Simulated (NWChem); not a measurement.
System: InNH5Cl; SMILES of its parts N.[Cl][InH2]

```xyz
8

In    -0.3870    -0.4892     0.0000
H     -0.7774    -1.0814     1.5724
H     -0.7774    -1.0814    -1.5724
Cl    -0.0178     1.9050     0.0000
N      1.9753    -0.6418     0.0000
H      2.4034    -1.0583    -0.8262
H      2.4034    -1.0583     0.8262
H      2.1883     0.3599     0.0000
```
Atoms are numbered in this order, from 1.

All runs: NWChem. Medium grid unless said otherwise, to which SCAN and Minnesota functionals are sensitive. Coordinates come from a PBE0/def2-SVP optimisation. def2 effective core potentials on In; no spin-orbit coupling.

**Question.** Among these, which level gives the highest value of “orbital gap (eV)”?
A) LDA (Slater exchange, VWN5)/def2-SVP
B) B3LYP/def2-SVP
C) LC-wPBE (HJS exchange hole, range parameter 0.4 per bohr)/def2-SVP
D) PW6B95/def2-SVP

**Answer.** C, LC-wPBE (HJS exchange hole, range parameter 0.4 per bohr)/def2-SVP. Values: LDA (Slater exchange, VWN5)/def2-SVP 4.91; B3LYP/def2-SVP 6.53; PW6B95/def2-SVP 7.12; LC-wPBE (HJS exchange hole, range parameter 0.4 per bohr)/def2-SVP 11.87
